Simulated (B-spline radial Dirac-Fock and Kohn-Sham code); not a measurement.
**Levels of muonic ²⁸²Rg**

Nucleus: ²⁸²Rg, uniformly charged sphere, rms radius 6.0522 fm (empirical formula).

Input of the calculation (task.json; shells as n, l, electrons):

```json
{"items": [{
  "Z": 111,
  "q": 0,
  "cfg": [[1, 0, 2], [2, 0, 2], [2, 1, 6], [3, 0, 2], [3, 1, 6], [3, 2, 10], [4, 0, 2], [4, 1, 6], [4, 2, 10], [4, 3, 14], [5, 0, 2], [5, 1, 6], [5, 2, 10], [5, 3, 14], [6, 0, 2], [6, 1, 6], [6, 2, 10], [7, 0, 1]],
  "A": 282,
  "rrms": 6.0522,
  "do": "muonic",
  "nuclei": [[282, 282.169343, 6.0522, "empirical formula", "sphere"]]
}]}
```

Run with: `python xray2_run.py task.json out`

Method: the Dirac equation of a negative muon with reduced mass in the field of a spherical finite nucleus, with the Uehling potential to all orders; nuclear polarisation, deformation, hyperfine structure, self-energy, higher-order vacuum polarisation, relativistic recoil and electron screening are left out. Computed with a B-spline atomic structure program. For strongly deformed nuclei the low levels mix with nuclear rotations, which this model lacks.

```csv
level,binding (keV),"point nucleus, no QED (keV)",vacuum polarisation (keV),⟨r⟩ (fm)
1s1/2,15490,43680,91.903,7.5
2s1/2,5884,11550,32.345,19.9
2p1/2,8349,11550,56.456,12.2
2p3/2,8022,9050,52.770,12.8
3s1/2,3006,4827,13.780,39.4
3p1/2,3786,4827,20.165,29.3
3p3/2,3706,4081,19.430,30.0
3d3/2,4058,4081,23.690,22.5
3d5/2,3926,3923,21.594,23.6
4d3/2,2270,2287,10.453,45.7
4d5/2,2218,2219,9.731,46.9
4f5/2,2228,2219,8.933,39.7
4f7/2,2197,2188,8.496,40.6
```

Question: By how much does the finite nuclear size lower the 1s binding energy?

Answer: By 28290 keV, 64.76 % of the point-nucleus value (point value plus vacuum polarisation less the binding energy). The 1s orbit has ⟨r⟩ = 7.5 fm.
